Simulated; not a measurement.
Results of a calculation; reference values are marked as such.
The bromine ion Br+, 34 electrons, occupied as [Ar] 3d10 4s1.75 4p4.25 (fractional occupations, a model configuration).

Code: a radial shooting solver on a logarithmic mesh with Libxc functionals. Model: scalar-relativistic Kohn-Sham, PBE, spin-polarised, spherical densities, point nucleus; open shells are filled with parallel spins first.

Energy parts (eV):
part                       energy
total                  -70909.212
kinetic                 72444.472
electron-nucleus      -170608.295
Hartree                 29752.157
exchange-correlation    -2497.545

Orbitals (lengths in bohr, moments of r in powers of bohr; r(90%) holds 90 % of the orbital's charge):
orbital,occ.,eigenvalue (eV),<1/r>,<r^4>,r(90%)
1s up,1,-13329.86,35.66,0.00001561,0.0764
1s down,1,-13329.71,35.66,0.00001561,0.0764
2s up,1,-1744.702,7.897,0.003102,0.293
2s down,1,-1744.621,7.897,0.003102,0.293
2p up,3,-1540.193,7.729,0.002250,0.270
2p down,3,-1540.063,7.729,0.002250,0.270
3s up,1,-249.6768,2.593,0.1945,0.821
3s down,1,-249.4892,2.594,0.1940,0.821
3p up,3,-185.1008,2.441,0.2359,0.862
3p down,3,-184.8902,2.441,0.2347,0.861
3d up,5,-78.3352,2.152,0.4098,0.974
3d down,5,-78.0622,2.156,0.3998,0.969
4s up,1,-31.3916,0.8130,14.40,2.41
4s down,0.75,-29.5244,0.8149,14.79,2.42
4p up,3,-18.3938,0.6746,31.66,2.93
4p down,1.25,-16.5944,0.6665,35.19,3.01

The highest occupied level is 4p down at -16.594 eV. Spin moment in Bohr magnetons: 2. The density falls to 0.001 e/bohr^3 at r = 3.83 bohr.

The calculation behind this took 0.21 s (wall time) on one thread (processor not recorded).
